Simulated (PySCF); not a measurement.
def2 core potentials replace the inner electrons of In.

Delta-SCF ions had no search for a lower state. Excitations are Tamm–Dancoff values on a coarser integration grid. The basis has no diffuse functions, so Rydberg states are missing or too high.

Cartesian coordinates (Å):
```xyz
44

In     1.9488     0.1826     1.2506
C      3.0150     1.4359     3.3393
C      3.6542     1.9831     2.1956
C      2.6867     2.7185     1.4624
C      1.4512     2.6274     2.1542
C      1.6542     1.8356     3.3143
H      3.4944     0.8417     4.1175
H      4.7096     1.8822     1.9427
H      2.8677     3.2836     0.5478
H      0.5186     3.1127     1.8649
H      0.9031     1.6024     4.0690
In     0.0024    -1.9208    -1.3150
C      1.6383    -3.5347    -2.6459
C      0.9053    -2.8397    -3.6438
C      1.2925    -1.4758    -3.6018
C      2.2624    -1.3266    -2.5767
C      2.4765    -2.5988    -1.9858
H      1.5891    -4.6048    -2.4441
H      0.1954    -3.2832    -4.3420
H      0.9326    -0.6859    -4.2613
H      2.7812    -0.4038    -2.3155
H      3.1857    -2.8231    -1.1888
In    -0.2851     1.7123    -1.5522
C     -1.6367     2.2985    -3.7687
C     -1.9882     0.9603    -3.4563
C     -2.7382     0.9736    -2.2517
C     -2.8522     2.3204    -1.8199
C     -2.1722     3.1400    -2.7581
H     -1.0826     2.6271    -4.6480
H     -1.7516     0.0788    -4.0525
H     -3.1827     0.1051    -1.7646
H     -3.3963     2.6669    -0.9410
H     -2.1005     4.2272    -2.7258
In    -1.6657     0.0265     1.6178
C     -3.1292    -1.5939     3.1264
C     -2.3130    -2.4414     2.3327
C     -0.9678    -2.2697     2.7502
C     -0.9519    -1.3160     3.8010
C     -2.2871    -0.8969     4.0326
H     -4.2149    -1.5150     3.0719
H     -2.6608    -3.1297     1.5621
H     -0.1028    -2.8053     2.3580
H     -0.0715    -0.9874     4.3533
H     -2.6139    -0.1898     4.7952
```
Charge 0, multiplicity 1.

**Question.** Predict the vertical ionisation energy (Delta-SCF), dipole moment, total energy, T1 excitation (TDA) and HOMO–LUMO gap from PBE0-D3(BJ)/def2-SVP (PySCF 2.14.0).

**Answer.** 
vertical ionisation energy (Delta-SCF): 7.39 eV
dipole moment: 0.02 D
total energy: -1533.3553 Ha
T1 excitation (TDA): 3.41 eV
HOMO–LUMO gap: 4.56 eV
